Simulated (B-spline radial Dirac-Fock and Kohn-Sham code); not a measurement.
Pa 6p1/2: cross section and angular parameters

System: atomic protactinium in the configuration [Rn] 5f2 6d1 7s2; threshold 32.05 eV (orbital energy of the model). These are calculated numbers from a radial B-spline solver; the model is Dirac-Hartree-Slater photoionisation with a Latter tail; cross sections with all multipoles, angular parameters from the dipole term and its interference with E2.

Input of the calculation (task.json; shells as n, l, electrons):

```json
{"items": [{
  "Z": 91,
  "q": 0,
  "cfg": [[1, 0, 2], [2, 0, 2], [2, 1, 6], [3, 0, 2], [3, 1, 6], [3, 2, 10], [4, 0, 2], [4, 1, 6], [4, 2, 10], [4, 3, 14], [5, 0, 2], [5, 1, 6], [5, 2, 10], [5, 3, 2], [6, 0, 2], [6, 1, 6], [6, 2, 1], [7, 0, 2]],
  "A": 231,
  "rrms": 5.6995,
  "do": "xps",
  "hv": [50.4, 60.7, 71.2, 72.5, 73.6, 76.0, 80, 86.4, 89.2, 97.9, 99.4, 100, 139.0, 143.0, 152.0, 200, 282.0, 294.0, 600, 991.0, 2150.0, 2380.0, 2410.0, 5414.7, 6000, 7950.0, 8490.0, 9251.7, 10800.0, 12000],
  "edges": {"K": 112601.0, "L1": 21105.0, "L2": 20314.0, "L3": 16733.0, "M1": 5367.0, "M2": 5001.0, "M3": 4174.0, "M4": 3611.0, "M5": 3442.0, "N1": 1387.0, "N2": 1224.0, "N3": 1007.0, "N4": 743.0, "N5": 708.0, "N6": 371.0, "N7": 360.0, "O1": 310.0, "O2": 232.0, "O3": 187.0, "O4": 94.0, "O5": 94.0}
}]}
```

Run with: `python xray2_run.py task.json out`

For linearly polarised light dσ/dΩ = σ/(4π) [1 + β P₂(cos θ) + (δ + γ cos²θ) sin θ cos φ], with θ from the polarisation vector and φ the angle between the beam and the projection of the electron momentum on the plane normal to the polarisation.

| hν (eV) | σ (kb) | β | γ | δ |
| --- | --- | --- | --- | --- |
| 50.4 | 2060 | 1.913 | 0.062 | -0.004 |
| 60.7 | 1150 | 1.854 | 0.141 | -0.007 |
| 71.2 | 703 | 1.761 | 0.213 | -0.009 |
| 72.5 | 665 | 1.749 | 0.221 | -0.009 |
| 73.6 | 635 | 1.737 | 0.227 | -0.009 |
| 76 | 576 | 1.713 | 0.240 | -0.010 |
| 80 | 494 | 1.669 | 0.259 | -0.010 |
| 86.4 | 393 | 1.596 | 0.284 | -0.010 |
| 89.2 | 357 | 1.562 | 0.293 | -0.010 |
| 97.9 | 271 | 1.456 | 0.315 | -0.010 |
| 99.4 | 259 | 1.437 | 0.318 | -0.010 |
| 100 | 255 | 1.430 | 0.319 | -0.010 |
| 139 | 96.9 | 0.964 | 0.317 | -0.002 |
| 143 | 89.3 | 0.918 | 0.310 | -0.001 |
| 152 | 75.0 | 0.816 | 0.293 | 0.002 |
| 200 | 35.7 | 0.361 | 0.164 | 0.021 |
| 282 | 16.1 | 0.012 | 0.003 | 0.043 |
| 294 | 14.8 | -0.003 | -0.007 | 0.045 |
| 600 | 5.03 | 0.602 | 0.295 | 0.031 |
| 991 | 2.83 | 1.186 | 0.546 | 0.004 |
| 2150 | 1.08 | 1.629 | 0.357 | -0.011 |
| 2380 | 0.937 | 1.656 | 0.302 | -0.011 |
| 2410 | 0.921 | 1.659 | 0.295 | -0.011 |
| 5414.7 | 0.262 | 1.727 | -0.004 | -0.011 |
| 6000 | 0.220 | 1.722 | 0.004 | -0.011 |
| 7950 | ? | ? | ? | ? |
| 8490 | 0.117 | 1.692 | 0.139 | -0.010 |
| 9251.7 | 0.0988 | 1.681 | 0.199 | -0.009 |
| 10800 | 0.0728 | 1.659 | 0.333 | -0.007 |
| 12000 | 0.0588 | 1.642 | 0.442 | -0.005 |

**Question.** Give the values at 7950 eV.

**Answer.** σ = 0.132 kb, β = 1.699, γ = 0.100, δ = -0.010.
